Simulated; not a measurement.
Species: Pu VI. Configuration: [Rn] 5f3 (the NIST ground configuration).

All-electron calculation, scalar-relativistic Kohn-Sham, r2SCAN, spin-polarised, spherical densities, finite nucleus; open shells are filled with parallel spins first (spin-orbit coupling, left out, can overturn this in heavy ions); meta-GGA in the generalised Kohn-Sham scheme; Fermi nuclear charge, rms radius 5.8948 fm. Program: a radial shooting solver on a logarithmic mesh with Libxc functionals.

Energy parts (Ry):
| part | energy |
|---|---|
| total | -59096.2097 |
| kinetic | 70042.8905 |
| electron-nucleus | -149693.1450 |
| Hartree | 21531.6377 |
| exchange-correlation | -977.5930 |

Orbitals (lengths in bohr, moments of r in powers of bohr; <r^-3> diverges for s and p1/2):
orbital,occ.,eigenvalue (Ry),<r^-3>,<r>,<r^2>
1s up,1,-8994.210,-,0.01322,0.0002464
1s down,1,-8994.210,-,0.01322,0.0002464
2s up,1,-1702.110,-,0.05548,0.003669
2s down,1,-1702.110,-,0.05548,0.003669
2p up,3,-1404.833,52090,0.05200,0.003317
2p down,3,-1404.833,52090,0.05200,0.003317
3s up,1,-437.3189,-,0.1431,0.02347
3s down,1,-437.2797,-,0.1431,0.02347
3p up,3,-354.9347,12770,0.1478,0.02538
3p down,3,-354.8938,12770,0.1478,0.02538
3d up,5,-285.4258,1387,0.1347,0.02120
3d down,5,-285.3949,1387,0.1347,0.02120
4s up,1,-116.8437,-,0.3092,0.1078
4s down,1,-116.8252,-,0.3092,0.1078
4p up,3,-89.85272,3398,0.3336,0.1263
4p down,3,-89.84060,3396,0.3336,0.1263
4d up,5,-63.30625,338.4,0.3459,0.1376
4d down,5,-63.29114,338.2,0.3459,0.1376
4f up,7,-35.52978,76.18,0.3404,0.1354
4f down,7,-35.49713,76.16,0.3404,0.1353
5s up,1,-29.76161,-,0.6409,0.4586
5s down,1,-29.64657,-,0.6394,0.4566
5p up,3,-21.34368,816.6,0.7200,0.5811
5p down,3,-21.18285,824.2,0.7181,0.5782
5d up,5,-12.53567,68.14,0.8356,0.7914
5d down,5,-12.33614,68.82,0.8339,0.7888
5f up,3,-4.40942,8.499,1.168,1.602
5f down,0,-4.20554,8.427,1.179,1.639
6s up,1,-7.85548,-,1.359,2.054
6s down,1,-7.69447,-,1.371,2.092
6p up,3,-5.60058,161.3,1.605,2.867
6p down,3,-5.48811,155.4,1.621,2.924

The highest occupied level is 5f up at -59.993 eV. The electron density at the nucleus is 8.023e+06 e/bohr^3 (large components only). The spin density at the nucleus is -4.17 e/bohr^3 (1s 0.08, 2s -0.70, 3s -14.56, 4s 18.64, 5s -62.36, 6s 54.73).

Timing: the run behind this needed 0.38 s of wall time on one thread (processor not recorded).
